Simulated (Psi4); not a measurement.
sodium chloride (ClNa), singlet, geometry from GFN2-xTB (such geometries of metal compounds can be far from the true shape).

Input for Psi4:
```
memory 2 GB

molecule mol {
0 1
  Na   -0.000000   -0.000000   -1.363281
  Cl    0.000000    0.000000    0.882123
}

set basis 6-311g**
set reference rks

energy('b3lyp')
print_variables()
```

What total energy does B3LYP/6-311G** run with Psi4 give?

-622.597488 Ha

What nuclear repulsion energy does B3LYP/6-311G** give?

44.0705 Eh

Give the dipole moment at the level B3LYP/6-311G**.

8.54 D

What is the computed number of basis functions (B3LYP/6-311G**)?

52
